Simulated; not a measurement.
Ac XLI, configuration [Kr] 4d10 4f3 (the NIST ground configuration).

All-electron calculation, scalar-relativistic Kohn-Sham, r2SCAN, spin-polarised, spherical densities, finite nucleus; open shells are filled with parallel spins first (spin-orbit coupling, left out, can overturn this in heavy ions); meta-GGA in the generalised Kohn-Sham scheme; Fermi nuclear charge, rms radius 5.6697 fm. Program: a radial shooting solver on a logarithmic mesh with Libxc functionals.

Energy parts (hartree):
total: -24750.2893
kinetic: 28846.4471
electron-nucleus: -59299.9740
Hartree: 6081.4828
exchange-correlation: -378.2453

Orbitals (lengths in bohr, moments of r in powers of bohr):
| orbital | occ. | eigenvalue (hartree) | <1/r> |
|---|---|---|---|
| 1s up | 1 | -3996.705 | 115.7 |
| 1s down | 1 | -3996.706 | 115.7 |
| 2s up | 1 | -788.3241 | 27.26 |
| 2s down | 1 | -788.3203 | 27.27 |
| 2p up | 3 | -671.8633 | 23.16 |
| 2p down | 3 | -671.8586 | 23.16 |
| 3s up | 1 | -241.7720 | 10.13 |
| 3s down | 1 | -241.5302 | 10.14 |
| 3p up | 3 | -208.9376 | 8.971 |
| 3p down | 3 | -208.6850 | 8.979 |
| 3d up | 5 | -179.1447 | 8.338 |
| 3d down | 5 | -178.9509 | 8.346 |
| 4s up | 1 | -100.0199 | 4.650 |
| 4s down | 1 | -99.70027 | 4.640 |
| 4p up | 3 | -88.48050 | 4.197 |
| 4p down | 3 | -88.18463 | 4.187 |
| 4d up | 5 | -76.75869 | 3.878 |
| 4d down | 5 | -76.45384 | 3.869 |
| 4f up | 3 | -65.22190 | 3.616 |
| 4f down | 0 | -64.84833 | 3.611 |

The highest occupied level is 4f up at -1774.8 eV. Summed over all electrons, <r^2> = 3.196 bohr^2, which gives a Langevin (diamagnetic) susceptibility term of -2.53 x 10^-6 cm^3/mol. For comparison, the ionisation energy in NIST's Atomic Spectra Database is 1820 eV (theoretical). In exact Kohn-Sham theory the highest level is minus the ionisation energy, but local and semilocal functionals leave it too shallow, through self-interaction and a potential that decays too fast; potentials with the right tail come closer. The electron density at the nucleus is 5.302e+06 e/bohr^3 (large components only). The spin density at the nucleus is -36.9 e/bohr^3 (1s 0.1, 2s -9.2, 3s -141.7, 4s 113.9). Spin moment in Bohr magnetons: 3. The density falls to 0.001 e/bohr^3 at r = 0.99 bohr.

Time and hardware: the calculation behind this took 0.16 s on one thread (processor not recorded).
